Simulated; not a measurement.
Reactions of CH$_{4}$AlCl (`[CH3][AlH][Cl]`).

Calculated with an electronic-structure code (gas phase, PBE0-D4/def2-TZVP geometries, no zero-point term in ΔE). CBS: MP2 limit from def2 TZ/QZ plus the TZ coupled-cluster correction, frozen cores. This one scheme is used for every species. One conformer a species, not always the lowest.

(1) Order these by ΔE at CCSD(T)/CBS, lowest first. (Estimate.)
A. `[CH3][AlH][Cl]` + dimethylamine → `C[N](C)[AlH][Cl]` + CH₄
B. `[CH3][AlH][Cl]` + `C[SiH](N)CS` → `C[SiH](N)[AlH][Cl]` + `CCS`
C. `[CH3][AlH][Cl]` + `OBS` → `SB[O][AlH][Cl]` + CH₄

Largest T1 diagnostic: 0.013, for `OBS`.

Results:

(1) C (-148.1 kJ/mol), A (-100.3 kJ/mol), B (+57.3 kJ/mol).

Wall-clock times of runs on species here: PBE0-D4/def2-TZVP vibrational analysis (7 runs), 1.7 s to 3.2 min each. They ran on 2 to 4 threads of various Arm Neoverse and Intel Xeon processors (where recorded). Some shared hosts; development build.
